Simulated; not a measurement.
Yb47+, 23 electrons, occupied as [Ar] 3d5.

All-electron calculation, Dirac Kohn-Sham, BLYP, spin-unpolarised, spherical densities, point nucleus; open shells are shared between the two j in proportion to 2j + 1; speed of light set to 116.481 atomic units (0.85 times the physical value, a model run). Program: a radial shooting solver on a logarithmic mesh with Libxc functionals.

Energy parts (Ry):
part                       energy
total                 -25099.2546
kinetic                29937.9565
electron-nucleus      -58600.6716
Hartree                 3966.9056
exchange-correlation    -403.4450

Orbitals (lengths in bohr, moments of r in powers of bohr; r(max) is where P^2 peaks; r(90%) holds 90 % of the orbital's charge):
orbital	occ.	eigenvalue (Ry)	r(90%)	r(max)	<1/r>
1s1/2	2	-4858.067	0.0345	0.01150	86.72
2s1/2	2	-1004.761	0.123	0.06738	21.35
2p1/2	2	-968.2243	0.108	0.04945	21.25
2p3/2	4	-851.9867	0.122	0.05861	16.94
3s1/2	2	-363.0410	0.293	0.1875	8.055
3p1/2	2	-348.3618	0.283	0.1749	7.957
3p3/2	4	-320.6386	0.306	0.1924	6.839
3d3/2	2	-298.8931	0.275	0.1490	6.706
3d5/2	3	-292.9964	0.281	0.1536	6.463

The highest occupied level is 3d5/2 at -3986.4 eV. The density falls to 0.001 e/bohr^3 at r = 0.65 bohr.

Time and hardware: the calculation behind this took 0.07 s of wall time on one thread (processor not recorded).
